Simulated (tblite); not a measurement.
Species: C4H12FPSi2.
SMILES with atom numbers: `[F:1][CH2:2][C@@H:3]1[CH2:4][C@H:5]1[SiH2:6][SiH2:7][PH2:8]` (hydrogens: H9, H10 on C2; H11 on C3; H12, H13 on C4; H14 on C5; H15, H16 on Si6; H17, H18 on Si7; H19, H20 on P8)

Computed with GFN2-xTB (tblite), gas phase: L-BFGS steps from a force-field or distance-geometry start until the largest atomic force falls under 0.01 eV/Å.

The end geometry, which sets the zero of energy:
```
atom  x, y, z in Å
F1      0.3347    0.9040    2.2914
C2      1.4496    1.0706    1.4941
C3      1.4539    0.0496    0.3912
C4      2.2087    0.3188   -0.8705
C5      0.7081    0.3287   -0.8873
Si6    -0.3170   -1.0485   -1.6760
Si7    -2.3204   -1.2045   -0.5089
P8     -2.9171    0.8535    0.1548
H9      2.3159    0.9638    2.1571
H10     1.4016    2.0915    1.1016
H11     1.4489   -0.9696    0.7602
H12     2.7216   -0.5090   -1.3353
H13     2.7339    1.2586   -0.9623
H14     0.2576    1.3152   -0.9399
H15    -0.4505   -0.7230   -3.1022
H16     0.4883   -2.2763   -1.6099
H17    -2.2674   -2.1380    0.6272
H18    -3.4364   -1.6706   -1.3425
H19    -3.8695    0.4365    1.0640
H20    -1.9499    0.9593    1.1289
```

Task: These geometries come from the run, each turned onto the end geometry. Order them by energy, lowest first.
A.
```
atom  x, y, z in Å
F1      0.5244    0.8168    2.3072
C2      1.6315    0.9780    1.5431
C3      1.5527    0.0231    0.4081
C4      2.2250    0.3261   -0.9179
C5      0.7224    0.3945   -0.8026
Si6    -0.3352   -0.9356   -1.6172
Si7    -2.3140   -1.1896   -0.4662
P8     -3.3058    0.7711   -0.1142
H9      2.5085    0.7425    2.1801
H10     1.6854    2.0178    1.2394
H11     1.5531   -1.0016    0.7541
H12     2.6892   -0.5153   -1.4277
H13     2.7681    1.2514   -1.0065
H14     0.2765    1.3810   -0.8471
H15    -0.5988   -0.5370   -3.0230
H16     0.4207   -2.2177   -1.6245
H17    -2.0768   -1.7998    0.8756
H18    -3.2606   -2.0690   -1.2118
H19    -4.2693    0.3185    0.8260
H20    -2.4022    1.2556    0.8606
```
B.
```
atom  x, y, z in Å
F1      0.5195    0.8442    2.3428
C2      1.6384    0.9788    1.5481
C3      1.5495    0.0257    0.3881
C4      2.2311    0.3258   -0.9079
C5      0.7345    0.3673   -0.8342
Si6    -0.3590   -0.9524   -1.6300
Si7    -2.3180   -1.1927   -0.4311
P8     -3.3243    0.7910   -0.1284
H9      2.4983    0.7529    2.1946
H10     1.6738    2.0261    1.2304
H11     1.5388   -1.0070    0.7120
H12     2.6814   -0.4998   -1.4351
H13     2.7752    1.2534   -1.0027
H14     0.3096    1.3628   -0.8141
H15    -0.5673   -0.5451   -3.0231
H16     0.4257   -2.1929   -1.6382
H17    -2.0949   -1.8304    0.8713
H18    -3.2573   -2.0415   -1.1741
H19    -4.2181    0.3324    0.8198
H20    -2.4423    1.2119    0.8475
```
C.
```
atom  x, y, z in Å
F1      0.2754    0.8800    2.2238
C2      1.4509    1.0044    1.5080
C3      1.4692    0.0224    0.3713
C4      2.2141    0.3385   -0.8855
C5      0.7145    0.3368   -0.8947
Si6    -0.3180   -1.0293   -1.6918
Si7    -2.2686   -1.1995   -0.4401
P8     -2.9722    0.8716    0.0647
H9      2.2607    0.8217    2.2235
H10     1.4877    2.0391    1.1526
H11     1.4716   -1.0096    0.7030
H12     2.7336   -0.4684   -1.3786
H13     2.7268    1.2873   -0.9514
H14     0.2569    1.3212   -0.9142
H15    -0.4915   -0.6799   -3.1084
H16     0.4988   -2.2517   -1.6670
H17    -2.1180   -2.0168    0.7747
H18    -3.3818   -1.8061   -1.1831
H19    -3.9535    0.4711    0.9511
H20    -2.0620    1.0780    1.0779
```
D.
```
atom  x, y, z in Å
F1      0.4172    0.9024    2.2915
C2      1.5673    0.9886    1.5324
C3      1.5195    0.0058    0.3960
C4      2.2142    0.3319   -0.8872
C5      0.7147    0.3448   -0.8309
Si6    -0.3453   -0.9796   -1.6615
Si7    -2.2892   -1.2332   -0.4136
P8     -3.1330    0.8204   -0.0900
H9      2.3984    0.7832    2.2166
H10     1.6238    2.0220    1.1743
H11     1.5285   -1.0280    0.7200
H12     2.6984   -0.4733   -1.4186
H13     2.7360    1.2750   -0.9608
H14     0.2632    1.3311   -0.8067
H15    -0.5586   -0.5568   -3.0525
H16     0.4648   -2.2026   -1.7328
H17    -2.0989   -1.9393    0.8619
H18    -3.3428   -1.9712   -1.1238
H19    -4.1208    0.4365    0.7945
H20    -2.2627    1.1530    0.9270
```
E.
```
atom  x, y, z in Å
F1      0.3029    0.8910    2.2288
C2      1.4834    0.9916    1.5179
C3      1.4853    0.0166    0.3756
C4      2.2122    0.3409   -0.8907
C5      0.7124    0.3430   -0.8743
Si6    -0.3301   -1.0103   -1.6763
Si7    -2.2729   -1.2286   -0.4170
P8     -2.9950    0.8566   -0.0035
H9      2.2888    0.7917    2.2338
H10     1.5411    2.0259    1.1660
H11     1.4890   -1.0182    0.6964
H12     2.7233   -0.4644   -1.3958
H13     2.7259    1.2891   -0.9590
H14     0.2591    1.3287   -0.8776
H15    -0.5278   -0.6063   -3.0742
H16     0.4895   -2.2293   -1.6961
H17    -2.1197   -1.9775    0.8405
H18    -3.3636   -1.8905   -1.1475
H19    -4.0032    0.4821    0.8619
H20    -2.1060    1.0787    1.0266
```

Result: C (0.004 eV), E (0.008 eV), D (0.014 eV), B (0.033 eV), A (0.169 eV).

In the order of the answer:

```
step  E above end (eV)  largest force (eV/Å)  rms force component (eV/Å)  rms distance from end (Å)  rms bond change (Å)  bond most changed (Å)
  86             0.004                  0.02                       0.006                      0.112                0.001          Si7–P8 +0.002
  63             0.008                  0.04                       0.014                      0.153                0.001          C5–Si6 -0.002
  45             0.014                  0.04                       0.013                      0.218                0.001          P8–H20 +0.002
   6             0.033                  0.14                       0.046                      0.284                0.004         Si6–Si7 -0.015
   0             0.169                  1.24                       0.354                      0.290                0.019          P8–H19 +0.039
```

What follows is the cost of the whole relaxation. Time: 2.1 s. Hardware: one thread of an Intel Xeon Platinum 8375C at 2.90 GHz, shared host with 128 logical CPUs at a one-minute load of 77.
